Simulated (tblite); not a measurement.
Species: C7H5NOS.
Atom-mapped SMILES: `[O:1]=[CH:2][c:3]1[cH:4][c:5]2[nH:6][cH:7][cH:8][c:9]2[s:10]1` (hydrogens: H11 on C2; H12 on C4; H13 on N6; H14 on C7; H15 on C8)

Computed with GFN2-xTB (tblite), gas phase: L-BFGS steps from a force-field or distance-geometry start until the largest atomic force falls under 0.01 eV/Å.

The end geometry, which sets the zero of energy:
```
atom  x, y, z in Å
O1      3.1783   -2.5038    0.3962
C2      2.5505   -1.6359    0.9557
C3      1.3995   -0.9518    0.4320
C4      0.6709    0.0406    1.0561
C5     -0.3808    0.4732    0.2470
N6     -1.4001    1.3777    0.2912
C7     -2.0987    1.2955   -0.8776
C8     -1.5497    0.3418   -1.6979
C9     -0.4557   -0.1881   -0.9930
S10     0.7896   -1.3611   -1.1638
H11     2.8334   -1.2850    1.9706
H12     0.9042    0.4141    2.0369
H13    -1.6060    2.0018    1.0523
H14    -2.9490    1.9249   -1.0538
H15    -1.8909    0.0641   -2.6737
```

Task: These geometries come from the run, each turned onto the end geometry. Order them by energy, lowest first.
A.
```
atom  x, y, z in Å
O1      3.2002   -2.4980    0.4348
C2      2.5495   -1.6298    0.9648
C3      1.4001   -0.9636    0.4157
C4      0.6733    0.0294    1.0399
C5     -0.3770    0.4610    0.2334
N6     -1.3886    1.3694    0.2937
C7     -2.0948    1.2972   -0.8703
C8     -1.5555    0.3455   -1.7003
C9     -0.4588   -0.1958   -1.0077
S10     0.7872   -1.3699   -1.1788
H11     2.8055   -1.2542    1.9816
H12     0.8995    0.4097    2.0187
H13    -1.5868    1.9876    1.0619
H14    -2.9428    1.9333   -1.0355
H15    -1.9154    0.0860   -2.6738
```
B.
```
atom  x, y, z in Å
O1      3.2069   -2.5021    0.4378
C2      2.5557   -1.6332    0.9671
C3      1.4045   -0.9658    0.4193
C4      0.6765    0.0284    1.0428
C5     -0.3739    0.4564    0.2306
N6     -1.3856    1.3662    0.2917
C7     -2.0957    1.2980   -0.8696
C8     -1.5613    0.3476   -1.7042
C9     -0.4614   -0.1965   -1.0133
S10     0.7886   -1.3706   -1.1777
H11     2.8049   -1.2524    1.9841
H12     0.8953    0.4166    2.0236
H13    -1.5860    1.9847    1.0590
H14    -2.9438    1.9356   -1.0338
H15    -1.9291    0.0950   -2.6793
```
C.
```
atom  x, y, z in Å
O1      3.2434   -2.5103    0.4767
C2      2.5744   -1.6413    0.9811
C3      1.4135   -0.9655    0.4262
C4      0.6644    0.0298    1.0289
C5     -0.3875    0.4618    0.2162
N6     -1.3983    1.3705    0.2812
C7     -2.1099    1.3033   -0.8824
C8     -1.5700    0.3498   -1.7140
C9     -0.4689   -0.1965   -1.0220
S10     0.7909   -1.3698   -1.1674
H11     2.8555   -1.2881    1.9980
H12     0.8852    0.4139    2.0049
H13    -1.5770    1.9768    1.0615
H14    -2.9564    1.9502   -1.0284
H15    -1.9638    0.1234   -2.6823
```
D.
```
atom  x, y, z in Å
O1      3.2092   -2.4753    0.4876
C2      2.6233   -1.6401    1.0485
C3      1.4548   -0.9935    0.4386
C4      0.6925   -0.0023    0.9945
C5     -0.4030    0.4521    0.1876
N6     -1.3885    1.3782    0.3127
C7     -2.1299    1.3392   -0.8564
C8     -1.6218    0.3969   -1.7165
C9     -0.5033   -0.1843   -1.0523
S10     0.7763   -1.3964   -1.2256
H11     2.9543   -1.3212    2.0907
H12     0.8653    0.3949    1.9506
H13    -1.5907    1.9884    1.0629
H14    -2.9819    1.9521   -1.0619
H15    -1.9611    0.1193   -2.6828
```
E.
```
atom  x, y, z in Å
O1      3.2414   -2.5062    0.4813
C2      2.5927   -1.6358    1.0149
C3      1.4236   -0.9778    0.4186
C4      0.6652    0.0185    1.0016
C5     -0.3854    0.4497    0.2025
N6     -1.3981    1.3716    0.2854
C7     -2.1195    1.3210   -0.8694
C8     -1.5862    0.3681   -1.7099
C9     -0.4815   -0.1963   -1.0398
S10     0.7808   -1.3721   -1.1815
H11     2.9126   -1.3071    2.0511
H12     0.8763    0.4056    1.9812
H13    -1.5841    1.9878    1.0708
H14    -2.9744    1.9568   -1.0434
H15    -1.9678    0.1243   -2.6854
```

Result: A (0.004 eV), B (0.007 eV), C (0.043 eV), E (0.113 eV), D (0.438 eV).

In the order of the answer:

| step | E above end (eV) | largest force (eV/Å) | rms force component (eV/Å) | rms distance from end (Å) | rms bond change (Å) | bond most changed (Å) |
| --- | --- | --- | --- | --- | --- | --- |
| 13 | 0.004 | 0.08 | 0.030 | 0.024 | 0.001 | C2–H11 +0.003 |
| 11 | 0.007 | 0.12 | 0.042 | 0.028 | 0.002 | C2–H11 +0.004 |
| 6 | 0.043 | 0.39 | 0.125 | 0.046 | 0.005 | C2–C3 +0.016 |
| 4 | 0.113 | 0.89 | 0.227 | 0.063 | 0.011 | C2–C3 +0.030 |
| 1 | 0.438 | 4.10 | 0.979 | 0.087 | 0.033 | C3–S10 +0.085 |

Hardware: Arm Neoverse V2, one thread, no GPU, shared host.
